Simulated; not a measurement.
Tc3+, 40 electrons, occupied as [Ar] 3d10 4s1 4p6 4d5 (not the ground configuration).

All-electron calculation, Dirac Kohn-Sham, LDA (Slater exchange, Perdew-Wang correlation), spin-unpolarised, spherical densities, point nucleus; open shells fill j = l - 1/2 first. Program: a radial shooting solver on a logarithmic mesh with Libxc functionals.

Energy parts (eV):
| part | energy |
|---|---|
| total | -116396.815 |
| kinetic | 120871.845 |
| electron-nucleus | -280061.711 |
| Hartree | 46139.804 |
| exchange-correlation | -3346.753 |

Orbitals (lengths in bohr, moments of r in powers of bohr):
| orbital | occ. | eigenvalue (eV) | <r^2> | <1/r> |
|---|---|---|---|---|
| 1s1/2 | 2 | -20866.00 | 0.001589 | 44.66 |
| 2s1/2 | 2 | -3006.973 | 0.02637 | 10.19 |
| 2p1/2 | 2 | -2777.472 | 0.01985 | 10.17 |
| 2p3/2 | 4 | -2659.391 | 0.02121 | 9.664 |
| 3s1/2 | 2 | -551.9348 | 0.1982 | 3.503 |
| 3p1/2 | 2 | -463.6420 | 0.1952 | 3.407 |
| 3p3/2 | 4 | -443.8658 | 0.2053 | 3.283 |
| 3d3/2 | 4 | -287.0184 | 0.1891 | 3.103 |
| 3d5/2 | 6 | -283.2115 | 0.1923 | 3.071 |
| 4s1/2 | 1 | -105.8950 | 1.235 | 1.318 |
| 4p1/2 | 2 | -79.5646 | 1.454 | 1.204 |
| 4p3/2 | 4 | -76.4316 | 1.527 | 1.168 |
| 4d3/2 | 4 | -36.9204 | 2.581 | 0.8921 |
| 4d5/2 | 1 | -36.5509 | 2.622 | 0.8840 |

The highest occupied level is 4d5/2 at -36.551 eV. Summed over all electrons, <r^2> = 26.90 bohr^2, which gives a Langevin (diamagnetic) susceptibility term of -21.3 x 10^-6 cm^3/mol.

Time and hardware: the run behind this needed 0.12 s (wall time) on one thread (processor not recorded).
